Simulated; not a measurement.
`O/C=[C](/Cl)[GaH2]` + NH₃ → `N/C(Cl)=C\O` + `[GaH3]`  (substitution at a C–Ga bond)

Program: an electronic-structure code. Geometries: PBE0-D4/def2-TZVP. ΔE: electronic, gas phase. CCSD(T)/CBS is the MP2 limit (def2-TZVPP, def2-QZVPP) plus CCSD(T) − MP2 in def2-TZVPP, frozen cores. This one scheme is used for every species. Double bonds are as drawn, so ΔE can hold a change between cis and trans. Functionals use def2-TZVPP. For Ga outer-core shells are correlated without core-valence functions, which leaves a few kJ/mol of doubt a bond. Scalar relativity is left out up to krypton. Each species was taken in one conformer, which may not be the lowest. Close contacts that the SMILES don't draw, and that count in the energies: Ga···O 2.36 Å in `O/C=[C](/Cl)[GaH2]`.

```csv
level,ΔE (kJ/mol)
revPBE-D4,27.4
ωB97X-V,33.7
BLYP,27.0
CCSD(T)/def2-TZVPP,48.5
```

Problem. What does CCSD(T)/CBS give? (Best estimate.)

Solution. Computed: +50.6 kJ/mol. The listed levels differ from it by -23.2, -16.9, -23.6, -2.1 kJ/mol.

Largest T1 diagnostic among the species: 0.013.

At CCSD(T), def2-SVP lies −25.1 kJ/mol from the extrapolated value and def2-TZVPP −2.1 kJ/mol. Leaving LDA and LC-ωPBE aside and taking each functional with its dispersion term where it has one, the values, not all of them listed here, spread over 11.5 kJ/mol, from revPBE-D4 to PBE-QIDH. LDA lies −8.4 kJ/mol from PBE without D4. In def2-TZVPP, CCSD(T) changes the Hartree–Fock value by +19.0 kJ/mol (the triples alone add +1.6 kJ/mol) and MP2 changes it by +22.6 kJ/mol.

CCSD(T)/CBS has its own doubt, a few kJ/mol and more with outer-core shells, so smaller differences from it don't rank the levels.

Wall-clock times of runs on species here (4 to 9 atoms): revPBE-D4/def2-TZVPP single point (4 runs), 0.56 to 3.5 s each; CCSD(T)/def2-SVP single point (4 runs), 0.51 to 12 s each; PBE0-D4/def2-TZVP relaxation (4 runs), 2.3 to 88 s each; PBE0-D4/def2-TZVP vibrational analysis (4 runs), 7.5 s to 4.2 min each. They ran on 2 to 4 threads of various AMD EPYC and Arm Neoverse processors (where recorded). Some hosts were shared, and the program was a development build.
